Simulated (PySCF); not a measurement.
Highest occupied level (eV) of eight silicon and germanium compounds: PBE beside M06-2X, computed with PySCF for isolated molecules in the bases named; differences from unrounded values. The eight are the first of their class met in an unordered collection, after screening for sound electronic states; none was chosen by its value. Each molecule has one DFT geometry for both levels.

| molecule | basis | M06-2X | PBE | difference |
|---|---|---|---|---|
| C3H11FSi2, SMILES CC(C)[SiH2][SiH2]F | def2-TZVP | -8.91 | -6.67 | 2.24 |
| C3H7ClSi, SMILES C/C=C/[SiH2]Cl | def2-TZVP | -9.05 | -6.74 | 2.30 |
| Si(H)2(vinyl)(OMe) (C3H8OSi), SMILES C=C[SiH2]OC | def2-TZVP | -9.05 | -6.51 | 2.54 |
| CH₁₂N₂Si₃, SMILES C[Si](N)([SiH2][SiH3])N | def2-TZVP | -7.84 | -5.52 | 2.32 |
| CH₁₂N₂Si₃, SMILES N[SiH2]C(N)([SiH3])[SiH3] | def2-TZVP | -7.82 | -5.32 | 2.50 |
| Se(Me)(OSiH3) (CH6OSeSi), SMILES C[Se]O[SiH3] | def2-TZVP | -7.62 | -5.23 | 2.39 |
| Si(F)(SH)3 (FH3S3Si), SMILES F[Si](S)(S)S | def2-TZVP | -9.22 | -6.78 | 2.45 |
| Si(F)(OH)(SH)2 (FH3OS2Si), SMILES O[Si](F)(S)S | def2-TZVP | -9.14 | -6.66 | 2.49 |

PBE lies below M06-2X in 0 and above it in 8 of the eight; the mean signed difference is 2.40 and the largest 2.54 eV.
